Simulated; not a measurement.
Reactions of C2H7SSb (`[CH3][Sb]([CH3])[SH]`).

Calculated with an electronic-structure code (gas phase, PBE0-D4/def2-TZVP geometries, no zero-point term in ΔE). CCSD(T)/CBS adds triple-zeta CCSD(T) − MP2 to the extrapolated MP2 energy (def2 sets, frozen cores). This one scheme is used for every species, atoms too. DFT in def2-TZVPP. No spin–orbit coupling; open shells (•) take unrestricted orbitals. Spin–orbit coupling would lower the free atoms: a little for C, S. Elements past krypton have def2 core potentials. For Ge, Sb outer-core shells are correlated without core-valence functions, so the limit isn't a true one: a few kJ/mol of doubt a bond, and 10 to 20 or more in all where bonds break to atoms. Scalar relativity is left out up to krypton. Each species was taken in one conformer, which may not be the lowest.

```json
{"reaction": "`[CH3][Sb]([CH3])[SH]` + BH₃ → `[BH2][Sb]([CH3])[CH3]` + H₂S", "CCSD(T)/CBS(def2) (eV)": "?"}
{"reaction": "`[CH3][Sb]([CH3])[SH]` + `CSS[SiH3]` → `[CH3][Sb]([CH3])[SiH3]` + `CSSS`", "CCSD(T)/CBS(def2) (eV)": "1.13"}
{"reaction": "`[CH3][Sb]([CH3])[SH]` → 2 C• + 7 H• + S• + Sb•", "CCSD(T)/CBS(def2) (eV)": "?"}
{"reaction": "`[CH3][Sb]([CH3])[SH]` + `B[SiH2]N=C` → `[BH2][Sb]([CH3])[CH3]` + `C=N[SiH2]S`", "CCSD(T)/CBS(def2) (eV)": "-0.29"}
{"reaction": "`[CH3][Sb]([CH3])[SH]` → `C[CH](S)[SbH2]`", "CCSD(T)/CBS(def2) (eV)": "?"}
{"reaction": "`[CH3][Sb]([CH3])[SH]` → `C[S][SbH][CH3]`", "CCSD(T)/CBS(def2) (eV)": "0.51"}
{"reaction": "`[CH3][Sb]([CH3])[SH]` + `O[SiH](Cl)[GeH3]` → `CO[SiH](Cl)[GeH3]` + `[CH3][SbH][SH]`", "CCSD(T)/CBS(def2) (eV)": "1.02"}
{"reaction": "`[CH3][Sb]([CH3])[SH]` + SiH₄ → `[CH3][Sb]([CH3])[SiH3]` + H₂S", "CCSD(T)/CBS(def2) (eV)": "0.33"}
{"reaction": "`[CH3][Sb]([CH3])[SH]` + `C#CS` → `[CH3][SbH][SH]` + `C#CSC`", "CCSD(T)/CBS(def2) (eV)": "0.36"}
{"reaction": "`[CH3][Sb]([CH3])[SH]` → `C[CH2][SbH][SH]`", "CCSD(T)/CBS(def2) (eV)": "0.41"}
```

Question: Fill in the missing values. (Best estimate.)

Answer: The calculation gave: `[CH3][Sb]([CH3])[SH]` + BH₃ → `[BH2][Sb]([CH3])[CH3]` + H₂S: +0.55 eV; `[CH3][Sb]([CH3])[SH]` → 2 C• + 7 H• + S• + Sb•: +38.28 eV; `[CH3][Sb]([CH3])[SH]` → `C[CH](S)[SbH2]`: +1.48 eV.

Largest T1 diagnostic: 0.014, for `[BH2][Sb]([CH3])[CH3]`.

Wall times of runs on species here (3 to 13 atoms): PBE0-D4/def2-TZVPP single point (18 runs), 0.25 to 13 s each on 2 to 4 threads; PBE0-D4/def2-TZVP relaxation (18 runs), 0.6 to 40 s each on 2 to 4 threads, plus one NVIDIA H100 GPU for one of the runs; CCSD(T)/def2-TZVPP single point (18 runs), 0.3 s to 9.3 min each on 2 to 4 threads, plus one NVIDIA H100 GPU for one of the runs; PBE0-D4/def2-TZVP vibrational analysis (11 runs), 2.9 s to 6.4 min each on 2 to 4 threads. They ran on various AMD EPYC, Arm Neoverse and Intel Xeon processors (where recorded). Some hosts and some GPUs were shared, and the program was a development build.
